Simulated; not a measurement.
Values are calculated unless marked as measured or tabulated.
Problem. Spin polarisation of the 6d9 shell in neutral darmstadtium. Start: [Rn] 5f14 6d(up 4.5, down 4.5) 7s(up 0.5, down 0.5); electrons of 6d are moved from spin down to spin up, other shells keep equal spins. Code: a radial shooting solver on a logarithmic mesh with Libxc functionals. Model: non-relativistic Kohn-Sham, PBE, spin-polarised, spherical densities, point nucleus. Estimate the energy gained and the exchange splitting at a moment of 1 Bohr magnetons.

Solution. At moment 1 the spin-polarisation energy is -0.130 eV and the 6d exchange splitting 0.519 eV, that is 0.519 eV per Bohr magneton; E = -I m^2/4 would give I = 0.519 eV.

Run times: of two timed runs behind this, the shorter needed 0.27 s of wall time and the longer 0.28 s, on one thread (processor not recorded).
